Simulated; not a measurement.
Input (CCSD(T)/aug-cc-pVDZ):

Input:
```yaml
crystal:
  periodic: [false, false, false]
  atoms:
    - {symbol: B, position_ang: [-1.14843013, -0.20711146, -0.57074051]}
    - {symbol: H, position_ang: [-2.11309867, -0.00850657, 0.29779315]}
    - {symbol: H, position_ang: [-1.98906154, 0.74003706, -0.22342433]}
    - {symbol: H, position_ang: [-1.35046174, -0.84431374, -1.53393370]}
    - {symbol: O, position_ang: [1.23993208, 0.13546234, 0.48961728]}
    - {symbol: C, position_ang: [0.21255265, 0.01077363, 0.06605486]}
basis:
  gaussian:
    orbitals: aug-cc-pVDZ
total_charge: 1
magnetization: {spin_polarized: true, initial_magnetization: 1}
correlation: {method: ccsd_t, electrons: outside_noble_gas}
output: {forces: true}
```

Output:

```
Functional definition: HF
integrals: 0.19 GiB planned
939 factors; integrals over basis functions are off by at most 9.7e-4 eV
mean field: 0.23 GiB planned
mean field evaluation 1: about -3771.3462 eV, gradient 3.4e1 eV
mean field evaluation 2: about -3771.3487 eV, gradient 3.4e1 eV
mean field evaluation 4: about -3776.7510 eV, gradient 4.0e0 eV
mean field evaluation 8: about -3776.9354 eV, gradient 1.5e-1 eV
mean field evaluation 16: about -3776.7490 eV, gradient 4.0e0 eV
mean field evaluation 32: about -3773.5577 eV, gradient 3.8e0 eV
mean field evaluation 64: about -3772.7910 eV, gradient 9.2e-2 eV
mean field -3776.93732060 eV, -138.7998864322 hartree, gradient 5.2e-6 eV, S^2 0.773033; 2 other end points of the search recorded, 0 dependent functions left out
3 core orbitals not correlated
reference -3776.93732060 eV, -138.7998864322 hartree; 8, 7 occupied and 85, 86 virtual orbitals, 939 factors
densities: 1.12 GiB planned
second order -10.83078068 eV of doubles, -0.00000000 eV of singles
coupled cluster: 0.69 GiB planned
cycle   1  -10.89525417 eV  change   -6.4e-2 eV  update   1.1e-1
cycle   2  -11.29571718 eV  change   -4.0e-1 eV  update   3.5e-2
cycle   3  -11.42242218 eV  change   -1.3e-1 eV  update   1.9e-2
cycle   4  -11.42029320 eV  change    2.1e-3 eV  update   5.6e-3
cycle   5  -11.42217971 eV  change   -1.9e-3 eV  update   2.6e-3
cycle   6  -11.42253415 eV  change   -3.5e-4 eV  update   9.5e-4
cycle   7  -11.42247588 eV  change    5.8e-5 eV  update   3.8e-4
cycle   8  -11.42263793 eV  change   -1.6e-4 eV  update   1.3e-4
cycle   9  -11.42262121 eV  change    1.7e-5 eV  update   4.1e-5
cycle  10  -11.42259880 eV  change    2.2e-5 eV  update   2.0e-5
cycle  11  -11.42261350 eV  change   -1.5e-5 eV  update   8.9e-6
cycle  12  -11.42261381 eV  change   -3.1e-7 eV  update   3.7e-6
cycle  13  -11.42261732 eV  change   -3.5e-6 eV  update   1.6e-6
cycle  14  -11.42261779 eV  change   -4.6e-7 eV  update   6.6e-7
perturbative correction -0.43830535 eV, -0.0161074247 hartree
the calculation of the forces begins
Total energy: -3788.79824375 eV, -139.2357673180 hartree
Atom 0 at    -1.148430    -0.207111    -0.570741 Å, force    -0.717340    -0.082371    -0.289007 eV/Å
Atom 1 at    -2.113099    -0.008507     0.297793 Å, force    -0.093438    -0.118428     0.195675 eV/Å
Atom 2 at    -1.989062     0.740037    -0.223424 Å, force    -0.034235     0.238856    -0.053105 eV/Å
Atom 3 at    -1.350462    -0.844314    -1.533934 Å, force    -0.060043    -0.206241    -0.310481 eV/Å
Atom 4 at     1.239932     0.135462     0.489617 Å, force     2.045512     0.248700     0.843951 eV/Å
Atom 5 at     0.212553     0.010774     0.066055 Å, force    -1.140456    -0.080516    -0.387033 eV/Å
Dipole moment:    -0.820568     0.117577    -0.026418 e Å
```
